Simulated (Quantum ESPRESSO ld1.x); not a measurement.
One sound ld1.x (Quantum ESPRESSO 7.5) input for the polonium ion Po+ gives E = -22180.704 hartree in 23 iterations:

```
 &input
    zed=84.0,
    iswitch=1,
    rel=1,
    lsd=1,
    dft='PW',
    config='[Hg] 6p3',
    prefix='ld1',
    max_out_wfc=37,
    file_charge='ld1.rho',
 /
```

Changed or added lines, one case at a time, and what came of them:

- rel=4: refused. The program stops in ld1_readin with "wrong rel": rel takes 0, 1 or 2.
- beta=0.001: not converged. So little new potential is mixed in that the limit of 200 iterations comes first; the energy is off by -2.421 hartree.
- relpert=.true. (without lsd): refused. The program stops in ld1_readin with "perturbative SO-splitting for AE calculations with rel=0 only": the perturbative correction needs rel = 0.
- config='[Hg] 6p3 7d-1': harmless. A negative occupation marks a state as unused; the result equals that of the sound run.
- config='[Hg] 6p3 5g1': refused. The program stops in el_config with "l not found:G": the config string knows s, p, d and f alone.
- rmax=1000.0: harmless. The energy moves by less than 1e-5 hartree against the default mesh (-22180.704 hartree).
- tr2=1e-30: usable despite the warning. The threshold lies below the rounding noise, so the cycle runs to its limit and warns, but the energy differs from the sound run by less than 1e-5 hartree.
